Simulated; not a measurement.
Th I, 90 electrons, occupied as [Rn] 6d2 7s2 (the NIST ground configuration). Method: scalar-relativistic Kohn-Sham, LDA (Slater exchange, Perdew-Wang correlation), spin-unpolarised, spherical densities, point nucleus; computed with a radial shooting solver on a logarithmic mesh with Libxc functionals.

Normalised radial functions P(r) = r R(r), r in bohr:

r,5p,7s,6d
0.001286,0.0072,0.0251,0.0000
0.002112,0.0158,0.0331,0.0000
0.003468,0.0345,0.0407,0.0002
0.005695,0.0733,0.0438,0.0006
0.009352,0.1471,0.0343,0.0022
0.01536,0.2639,0.0035,0.0076
0.02522,0.3795,-0.0442,0.0236
0.04174,0.3172,-0.0638,0.0620
0.06855,-0.1271,0.0107,0.1160
0.1126,-0.5439,0.0930,0.1073
0.1848,0.1105,-0.0402,-0.0638
0.3035,0.7553,-0.1011,-0.1734
0.4985,-0.6189,0.1683,0.1134
0.8186,-1.3017,-0.0327,0.2622
1.355,-0.3905,-0.2682,-0.2216
2.225,-0.0220,0.2676,-0.6095
3.654,-0.0001,0.5765,-0.4785
6,0.0000,0.2906,-0.1843
9.853,0.0000,0.0421,-0.0285
16.18,0.0000,0.0012,-0.0012

5p: eigenvalue -190.54 eV, 3 radial nodes at r = 0.0614, 0.176, 0.419 bohr, <r> = 0.785 bohr, 90 % of the charge inside 1.12 bohr. 7s: eigenvalue -4.567 eV, 6 radial nodes at r = 0.0160, 0.0654, 0.168, 0.369, 0.790, 1.82 bohr, <r> = 4.04 bohr, 90 % of the charge inside 5.89 bohr. 6d: eigenvalue -3.207 eV, 3 radial nodes at r = 0.160, 0.430, 1.13 bohr, <r> = 3.14 bohr, 90 % of the charge inside 4.89 bohr.

The run behind this took 0.18 s (wall time) on one thread (processor not recorded).
